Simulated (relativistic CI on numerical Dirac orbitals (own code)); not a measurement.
# Forbidden transitions in Sg54+

Method of calculation: Dirac-Coulomb-Breit CI, orbitals from a KLI potential per configuration, a model potential for QED, unscaled Slater integrals (own radial code, finite nucleus).

Configurations in the expansion (outside the closed core [Ar] 3d10): 4s2.4p6.4d10.4f6, 4s2.4p6.4d9.4f7, 4s2.4p6.4d10.4f5.5s, 4s2.4p5.4d10.4f7, 4s2.4p6.4d10.4f5.5p, 4s2.4p6.4d10.4f4.5s2, 4s.4p6.4d10.4f7, 4p6.4d10.4f8, 4s2.4p6.4d10.4f5.6s, 4s2.4p5.4d10.4f5.5s2, 4s2.4p6.4d10.4f5.7s. Levels of other configurations are missing.

| λ vac (Å) | Lower | Upper | Type | A (s⁻¹) | gf | Branching (%) |
| --- | --- | --- | --- | --- | --- | --- |
| 288.13 | 4s2.4p6.4d10.4f6 3H_6 [3] | 4s2.4p6.4d10.4f6 3H_5 [34] | M1 | 1.45e+04 | 1.98e-06 | 25.2 |
| 293.18 | 4s2.4p6.4d10.4f6 3F_3 [5] | 4s2.4p6.4d10.4f6 3F_4 [39] | M1 | 1.04e+04 | 1.21e-06 | 22.4 |
| 298.22 | 4s2.4p6.4d10.4f6 5D_1 [2] | 4s2.4p6.4d10.4f6 5D_2 [18] | M1 | 1.26e+04 | 8.41e-07 | 6.9 |
| 311.84 | 4s2.4p6.4d10.4f6 3F_3 [5] | 4s2.4p6.4d10.4f6 5G_2 [35] | M1 | 3.83e+04 | 2.79e-06 | 68.3 |
| 317.29 | 4s2.4p6.4d10.4f6 3H_5 [7] | 4s2.4p6.4d10.4f6 3F_4 [39] | M1 | 2.18e+04 | 2.96e-06 | 46.8 |
| 324.38 | 4s2.4p6.4d10.4f6 3H_6 [3] | 4s2.4p6.4d10.4f6 3K_7 [29] | M1 | 7.21e+03 | 1.71e-06 | 73.8 |
| 340.05 | 4s2.4p6.4d10.4f6 3F_3 [5] | 4s2.4p6.4d10.4f6 3H_4 [32] | M1 | 2.30e+04 | 3.59e-06 | 8.2 |
| 340.49 | 4s2.4p6.4d10.4f6 3G_4 [6] | 4s2.4p6.4d10.4f6 3H_5 [34] | M1 | 1.11e+04 | 2.13e-06 | 19.4 |
| 345.02 | 4s2.4p6.4d10.4f6 3H_5 [7] | 4s2.4p6.4d10.4f6 3H_5 [34] | M1 | 1.91e+04 | 3.76e-06 | 33.3 |
| 358.43 | 4s2.4p6.4d10.4f6 5D_2 [4] | 4s2.4p6.4d10.4f6 5G_2 [22] | M1 | 1.81e+05 | 1.75e-05 | 42.5 |
| 367.63 | 4s2.4p6.4d10.4f6 3G_4 [6] | 4s2.4p6.4d10.4f6 3H_4 [32] | M1 | 3.91e+04 | 7.14e-06 | 14.0 |
| 372.92 | 4s2.4p6.4d10.4f6 3H_5 [7] | 4s2.4p6.4d10.4f6 3H_4 [32] | M1 | 2.15e+05 | 4.03e-05 | 77.1 |
| 372.92 | 4s2.4p6.4d10.4f6 3F_3 [5] | 4s2.4p6.4d10.4f6 5G_3 [27] | M1 | 7.84e+04 | 1.14e-05 | 20.8 |
| 384.48 | 4s2.4p6.4d10.4f6 3F_3 [5] | 4s2.4p6.4d10.4f6 3G_4 [25] | M1 | 7.51e+04 | 1.50e-05 | 92.0 |
| 387.99 | 4s2.4p6.4d10.4f6 5D_2 [4] | 4s2.4p6.4d10.4f6 5D_2 [18] | M1 | 8.55e+04 | 9.65e-06 | 46.5 |
| 393.89 | 4s2.4p6.4d10.4f6 3H_5 [7] | 4s2.4p6.4d10.4f6 5I_6 [30] | M1 | 1.01e+05 | 3.05e-05 | 97.9 |
| 395.01 | 4s2.4p6.4d10.4f6 3H_6 [3] | 4s2.4p6.4d10.4f6 3I_5 [17] | M1 | 2.08e+05 | 5.36e-05 | 74.7 |
| 400.82 | 4s2.4p6.4d10.4f6 3F_3 [5] | 4s2.4p6.4d10.4f6 5G_2 [22] | M1 | 2.37e+05 | 2.86e-05 | 55.6 |
| 401.97 | 4s2.4p6.4d10.4f6 5D_1 [2] | 4s2.4p6.4d10.4f6 5D_2 [9] | M1 | 5.59e+05 | 6.77e-05 | 91.9 |
| 406.35 | 4s2.4p6.4d10.4f6 3G_4 [6] | 4s2.4p6.4d10.4f6 5G_3 [27] | M1 | 2.98e+05 | 5.17e-05 | 79.0 |
| 407.34 | 4s2.4p6.4d10.4f6 3H_5 [7] | 4s2.4p6.4d10.4f6 3I_6 [28] | M1 | 1.05e+05 | 3.39e-05 | 94.7 |
| 408.96 | 4s2.4p6.4d10.4f6 3G_4 [6] | 4s2.4p6.4d10.4f6 3H_5 [26] | M1 | 1.50e+05 | 4.15e-05 | 97.5 |
| 413.86 | 4s2.4p6.4d10.4f6 3F_3 [5] | 4s2.4p6.4d10.4f6 3F_3 [20] | M1 | 9.13e+04 | 1.64e-05 | 91.2 |
| 419.44 | 4s2.4p6.4d10.4f6 3H_6 [3] | 4s2.4p6.4d10.4f6 7F_5 [15] | M1 | 2.96e+04 | 8.57e-06 | 12.4 |
| 422.47 | 4s2.4p6.4d10.4f6 5D_1 [2] | 4s2.4p6.4d10.4f6 7F_0 [8] | M1 | 8.64e+05 | 2.31e-05 | 100.0 |
| 433.85 | 4s2.4p6.4d10.4f6 3H_5 [7] | 4s2.4p6.4d10.4f6 3H_6 [24] | M1 | 1.52e+04 | 5.57e-06 | 67.8 |
| 434.54 | 4s2.4p6.4d10.4f6 3H_6 [3] | 4s2.4p6.4d10.4f6 3K_7 [13] | M1 | 2.27e+05 | 9.65e-05 | 99.9 |
| 438.15 | 4s2.4p6.4d10.4f6 3F_3 [5] | 4s2.4p6.4d10.4f6 5D_2 [18] | M1 | 8.10e+04 | 1.17e-05 | 44.1 |
| 439.25 | 4s2.4p6.4d10.4f6 5D_2 [4] | 4s2.4p6.4d10.4f6 7F_1 [12] | M1 | 3.81e+05 | 3.30e-05 | 97.2 |
| 450.66 | 4s2.4p6.4d10.4f6 3G_4 [6] | 4s2.4p6.4d10.4f6 5H_4 [21] | M1 | 5.77e+04 | 1.58e-05 | 75.8 |
| 458.63 | 4s2.4p6.4d10.4f6 3H_5 [7] | 4s2.4p6.4d10.4f6 5H_4 [21] | M1 | 1.72e+04 | 4.88e-06 | 22.6 |
| 478.44 | 4s2.4p6.4d10.4f6 3P_0 [1] | 4s2.4p6.4d10.4f6 5D_1 [2] | M1 | 3.35e+05 | 3.45e-05 | 100.0 |
| 482.85 | 4s2.4p6.4d10.4f6 5D_2 [4] | 4s2.4p6.4d10.4f6 7F_3 [11] | M1 | 2.06e+05 | 5.04e-05 | 66.8 |
| 496.46 | 4s2.4p6.4d10.4f6 3H_6 [3] | 4s2.4p6.4d10.4f6 5G_6 [10] | M1 | 3.05e+05 | 1.46e-04 | 96.5 |
| 498.30 | 4s2.4p6.4d10.4f6 3F_3 [5] | 4s2.4p6.4d10.4f6 7F_4 [14] | M1 | 1.04e+05 | 3.49e-05 | 42.1 |
| 500.52 | 4s2.4p6.4d10.4f6 3G_4 [6] | 4s2.4p6.4d10.4f6 3I_5 [17] | M1 | 7.11e+03 | 2.94e-06 | 2.5 |
| 510.37 | 4s2.4p6.4d10.4f6 3H_5 [7] | 4s2.4p6.4d10.4f6 3I_5 [17] | M1 | 6.35e+04 | 2.73e-05 | 22.8 |
| 540.40 | 4s2.4p6.4d10.4f6 3G_4 [6] | 4s2.4p6.4d10.4f6 7F_5 [15] | M1 | 4.99e+04 | 2.40e-05 | 20.9 |
| 551.91 | 4s2.4p6.4d10.4f6 3H_5 [7] | 4s2.4p6.4d10.4f6 7F_5 [15] | M1 | 1.59e+05 | 7.98e-05 | 66.5 |
| 559.85 | 4s2.4p6.4d10.4f6 3G_4 [6] | 4s2.4p6.4d10.4f6 7F_4 [14] | M1 | 1.25e+05 | 5.28e-05 | 50.5 |
| 563.08 | 4s2.4p6.4d10.4f6 3F_3 [5] | 4s2.4p6.4d10.4f6 7F_3 [11] | M1 | 9.28e+04 | 3.09e-05 | 30.1 |
| 572.21 | 4s2.4p6.4d10.4f6 3H_5 [7] | 4s2.4p6.4d10.4f6 7F_4 [14] | M1 | 1.81e+04 | 7.99e-06 | 7.3 |
| 584.16 | 4s2.4p6.4d10.4f6 5D_2 [4] | 4s2.4p6.4d10.4f6 5D_2 [9] | M1 | 4.56e+04 | 1.17e-05 | 7.5 |
| 693.49 | 4s2.4p6.4d10.4f6 3H_5 [7] | 4s2.4p6.4d10.4f6 5G_6 [10] | M1 | 1.10e+04 | 1.03e-05 | 3.5 |
| 1288.9 | 4s2.4p6.4d10.4f6 5D_1 [2] | 4s2.4p6.4d10.4f6 5D_2 [4] | M1 | 1.21e+04 | 1.50e-05 | 99.7 |

Terms are leading LS components. Brackets give the number of a level in order of energy, since labels repeat. The list gives strong lines, with weight on those to low levels, among the lowest 400 of 9909 levels, so that lines to higher ones, which can be the strongest, are missing. Levels whose partners in the same complex of configurations lie outside the list can be far off, and so can their lines. Rates are taken at the computed energies, electric ones in the length gauge.

At this charge energies of transitions that change n are usually good to better than 1 %, and those within a shell (Δn = 0) to a few per cent.

LS names give the leading component of a level, which can be under half, so a name can repeat, a term be missing and a line seem to break the LS rules.

Time and hardware: the run behind this needed 24 s of wall time on one thread (processor not recorded).
